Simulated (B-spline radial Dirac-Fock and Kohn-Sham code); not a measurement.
**Radiative decay of the 1s hole in Lr⁴⁺**

System: Lr⁴⁺ in the configuration [Rn] 5f13.

These are calculated numbers from a radial atomic solver; the model is independent-particle radiative and Coulomb Auger rates from relativistic LDA hole-state orbitals, with Dirac-Fock energies.

```csv
line,multipole,energy (eV),width (meV),share (%)
K-L1,M1,122864.7,395,0.278
Kα2,E1,123854.0,43600,30.7
Kα1,E1,130598.9,65700,46.2
K-M1,M1,145021.8,128,0.0899
Kβ3,E1,145474.9,7610,5.35
Kβ1,E1,147086.1,15500,10.9
Kβ5'',E2,147778.2,344,0.242
Kβ5',E2,148077.0,364,0.256
K-N1,M1,150771.5,38.9,0.0274
Kβ2'',E1,150983.9,1960,1.38
Kβ2',E1,151430.6,4240,2.98
K-N4,E2,151761.6,110,0.0773
K-N5,E2,151839.5,117,0.0825
K-O2,E1,152527.8,523,0.368
K-O3,E1,152644.4,1130,0.794
K-O4,E2,152778.3,26.6,0.0187
K-O5,E2,152795.7,28.0,0.0197
K-P2,E1,152916.3,97.2,0.0684
K-P3,E1,152937.4,191,0.134
```

The listed lines hold 100.0 % of the radiative rate. The radiative width is 142 eV in the length form and 145 eV in the velocity form; the two differ because the transition energies are not eigenvalue differences of the potential that gave the orbitals. Kα2/Kα1 is 0.664 and Kβ/Kα is 0.296.
